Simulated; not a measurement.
Coulomb parameter of the 4d shell of the rhodium ion Rh3+ in the model configuration [Kr] 4d5 5s1, as a second difference U = [E(n + 0.5) + E(n - 0.5) - 2 E(n)] / (0.5)^2 with all orbitals relaxed. "Bare": the charge of the atom changes with n. "Screened": the 5s shell takes up the change at fixed total charge, which measures U(4d,4d) + U(5s,5s) - 2 U(4d,5s). Calculated with a radial shooting solver on a logarithmic mesh with Libxc functionals: scalar-relativistic Kohn-Sham, LDA (Slater exchange, Perdew-Wang correlation), spin-unpolarised, spherical densities, finite nucleus; Fermi nuclear charge, rms radius 4.4945 fm. Estimate both.

Answer. U(bare) = 14.800 eV, U(screened by 5s) = 2.170 eV, against the Slater integral F0(4d,4d) = 18.465 eV with frozen orbitals.

Timing: 5 timed runs behind this needed 0.09 s of wall time each, on one thread (processor not recorded).
